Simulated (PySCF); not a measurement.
Members of one series of related molecules.

All values: CAM-B3LYP/def2-SVPD (PySCF) at PBE0-D3(BJ)/def2-SVP geometries, gas phase, one conformer each. Core orbitals are frozen in the response; Δα² is half the sum of the squared differences of the principal polarisabilities. Atoms past krypton carry effective core potentials. The calculation is non-relativistic apart from the core potentials, for germanium and bromine too.

Question: Rank by polarisability anisotropy Δα, lowest first.
A. GeHMe2Br (`[CH3][GeH]([CH3])[Br]`)
B. GeHMe2(OMe) (`C[O][GeH]([CH3])[CH3]`)
C. GeHMe2(NHMe) (`C[NH][GeH]([CH3])[CH3]`)
D. GeHMe2F (`[CH3][GeH]([CH3])[F]`)
E. GeHMe2I (`[CH3][GeH]([CH3])[I]`)
F. GeHMe2(SiH3) (`[CH3][GeH]([CH3])[SiH3]`)

Answer: D (1.53 Å³), B (1.79 Å³), C (2.06 Å³), A (2.41 Å³), F (2.79 Å³), E (3.96 Å³).

Question: Rank by HOMO energy, lowest first.
A. GeHMe2I, `[H][Ge]([CH3])([CH3])[I]`
B. GeHMe2Br, `[H][Ge]([CH3])([CH3])[Br]`
C. GeHMe2(NHMe), `[H][Ge]([CH3])([CH3])[NH]C`
D. GeHMe2(OMe), `[H][Ge]([CH3])([CH3])[O]C`
E. GeHMe2(NMe2), `[H][Ge]([CH3])([CH3])[N](C)C`
F. GeHMe2F, `[H][Ge]([CH3])([CH3])[F]`

Answer: F (-10.14 eV), B (-9.21 eV), D (-8.88 eV), A (-8.50 eV), C (-7.71 eV), E (-7.26 eV).

Question: Rank by mean static polarisability, lowest first.
A. `[H][Ge]([CH3])([CH3])[SiH3]` (GeHMe2(SiH3))
B. `[H][Ge]([CH3])([CH3])[NH]C` (GeHMe2(NHMe))
C. `[H][Ge]([CH3])([CH3])[F]` (GeHMe2F)
D. `[H][Ge]([CH3])([CH3])[O]C` (GeHMe2(OMe))
E. `[H][Ge]([CH3])([CH3])[I]` (GeHMe2I)

Answer: C (8.17 Å³), D (10.71 Å³), B (11.44 Å³), A (13.17 Å³), E (13.70 Å³).

All values together:

```csv
SMILES,formula,μ (D),HOMO (eV),LUMO (eV),α (Å³),Δα (Å³),electrons,α per electron (Å³),ΔSCF removal energy (eV)
[H][Ge]([CH3])([CH3])[SiH3],C2H10GeSi,0.87,-8.96,1.00,13.17,2.79,68,0.194,9.72
[H][Ge]([CH3])([CH3])[F],C2H7FGe,2.74,-10.14,1.10,8.17,1.53,60,0.136,11.04
[H][Ge]([CH3])([CH3])[Br],C2H7BrGe,2.80,-9.21,0.76,11.55,2.41,86,0.134,10.17
[H][Ge]([CH3])([CH3])[I],C2H7GeI,2.73,-8.50,0.28,13.70,3.96,104,0.132,–
[H][Ge]([CH3])([CH3])[NH]C,C3H11GeN,1.07,-7.71,1.16,11.44,2.06,68,0.168,8.43
[H][Ge]([CH3])([CH3])[N](C)C,C4H13GeN,0.76,-7.26,1.14,13.23,1.63,76,0.174,–
[H][Ge]([CH3])([CH3])[O]C,C3H10GeO,1.42,-8.88,1.15,10.71,1.79,68,0.158,9.66
```

Conformers: `[H][Ge]([CH3])([CH3])[NH]C`; `[H][Ge]([CH3])([CH3])[N](C)C`; `[H][Ge]([CH3])([CH3])[O]C`.

A dash marks a removal energy that wasn't run or isn't settled.

Question: By how much does the ΔSCF value exceed −ε(HOMO) over the species that have both?

Answer: By 0.72 to 0.96 eV, 0.82 eV on average, over 5 species.

Run times: 7 timed runs behind this (TDDFT CAM-B3LYP/def2-SVPD; inputs of 11 to 19 atoms) took 1.8 to 3.7 min of wall time each (median 2.8 min), on one thread of various Arm Neoverse and Intel Xeon processors. The hosts were shared with other jobs, which can slow a run.
